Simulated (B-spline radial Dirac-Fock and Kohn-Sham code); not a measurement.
# X-ray scattering factor of Rn²⁶⁺

System: the Rn²⁶⁺ ion, configuration [Kr] 4d10 4f14.

These are calculated numbers from a B-spline atomic structure program; the model is configuration-average Dirac-Fock orbitals. f₀ is the Fourier transform of the spherical electron density, S the Waller-Hartree incoherent function, and s = sin θ/λ.

| s (Å⁻¹) | f₀ | S |
| --- | --- | --- |
| 0 | 60.000 | 0.000 |
| 0.05 | 59.890 | 0.079 |
| 0.1 | 59.563 | 0.314 |
| 0.15 | 59.023 | 0.699 |
| 0.2 | 58.279 | 1.224 |
| 0.25 | 57.344 | 1.877 |
| 0.3 | 56.232 | 2.645 |
| 0.35 | 54.960 | 3.509 |
| 0.4 | 53.547 | 4.454 |
| 0.45 | 52.013 | 5.463 |
| 0.5 | 50.380 | 6.519 |
| 0.6 | 46.901 | 8.716 |
| 0.7 | 43.275 | 10.946 |
| 0.8 | 39.654 | 13.137 |
| 0.9 | 36.164 | 15.248 |
| 1 | 32.900 | 17.258 |
| 1.1 | 29.927 | 19.162 |
| 1.2 | 27.278 | 20.965 |
| 1.4 | 22.974 | 24.305 |
| 1.6 | 19.863 | 27.354 |
| 1.8 | 17.667 | 30.158 |
| 2 | 16.088 | 32.733 |
| 2.5 | 13.395 | 38.128 |
| 3 | 11.196 | 42.106 |
| 3.5 | 9.206 | 45.023 |
| 4 | 7.593 | 47.254 |
| 5 | 5.636 | 50.500 |
| 6 | 4.707 | 52.746 |

f₀ starts at the number of electrons, 60, and has fallen to half at s ≈ 1.10 Å⁻¹. The sum of ⟨r²⟩ over the electrons is 5.967 bohr².
